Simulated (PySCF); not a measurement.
# Hf(C5H4COOH)Cl3 in a uniform electric field

Hf(C5H4COOH)Cl3, C6H5Cl3HfO2 (singlet state).
Cartesian coordinates in Å at the PBE0-D3(BJ)/def2-SVP level; atoms count from 1:
```
atom  x, y, z in Å
Hf1   -0.549    0.036   -1.525
C2     0.304   -0.262    0.787
C3     1.054   -1.498    1.095
O4     0.577   -2.461    1.631
O5     2.329   -1.419    0.697
C6    -1.108   -0.138    0.915
C7    -1.460    1.169    0.527
C8    -0.270    1.862    0.168
C9     0.821    0.983    0.337
H10    2.746   -2.267    0.914
H11   -1.773   -0.939    1.233
H12   -2.469    1.576    0.486
H13   -0.215    2.890   -0.192
H14    1.870    1.197    0.139
Cl15   1.366    0.464   -2.822
Cl16  -2.349    1.085   -2.618
Cl17  -0.903   -2.279   -1.712
```

Level: B3LYP/def2-SVPD (PySCF); nuclei fixed, core orbitals frozen in the response. Permanent dipole (0.881, 2.544, 2.518) D (1 au = 2.5417 D). Static polarisability (au):

```
x   150.86  -9.37   4.37
y    -9.37 154.57 -11.00
z     4.37 -11.00 144.12
```

Only the terms in μ and α are kept: μ(F) = μ + αF and ΔE = −μ·F − ½ F·αF.

Question: What do fields of 0.514 V/Å (0.01 au) along the six axis directions do?

Answer: 
```tsv
field along	induced x (D)	induced y (D)	induced z (D)	total size (D)	−μ·F (kJ/mol)	−½F·αF (kJ/mol)
+x	3.834	-0.238	0.111	5.871	-9.100	-19.804
−x	-3.834	0.238	-0.111	4.718	+9.100	-19.804
+y	-0.238	3.929	-0.280	6.879	-26.278	-20.291
−y	0.238	-3.929	0.280	3.316	+26.278	-20.291
+z	0.111	-0.280	3.663	6.657	-26.010	-18.919
−z	-0.111	0.280	-3.663	3.143	+26.010	-18.919
```

Question: For the field (-0.0020, -0.0050, -0.0050) au, what is the induced dipole, and what angle does it make with the field?

Answer: αF = (-0.703, -1.777, -1.714) D, at 1.0° to the field. The polarisability along this direction, F·αF/F², is 137.42 au, against a mean of 149.85 au.

Question: Which field along μ doubles the dipole in that direction (linear response)?

Answer: The polarisability along the dipole is 137.45 au, so F = 1.4503 au / 137.45 au = 0.0106 au = 0.54 V/Å; higher-order terms are ignored.

Question: What field makes μF equal to kT at 400 K?

Answer: kT = 1.2667 × 10⁻³ Eh, so F = 0.000873 au = 4.49 MV/cm.

Question: Induction energy −ᾱe²/2R⁴ of a unit charge at 12 Å, the molecule taken as a point?

Answer: R = 22.68 bohr, so the energy is −149.9/(2 × 22.68⁴) Eh = -0.744 kJ/mol. The charge–dipole term at its most favourable orientation, −μe/R², is -7.4 kJ/mol.

Geometry: PBE0-D3(BJ)/def2-SVP; no solvent, vibrations or thermal averaging. Atoms past krypton carry effective core potentials; spin–orbit coupling is left out.

The run behind these numbers computed excited states as well. The run took 6.1 min of wall time (with the writing of density and orbital grids) on Intel Xeon at 2.50 GHz, one thread, shared host with 64 logical CPUs at a one-minute load of 59, and the process peaked at 1.6 GiB of memory.
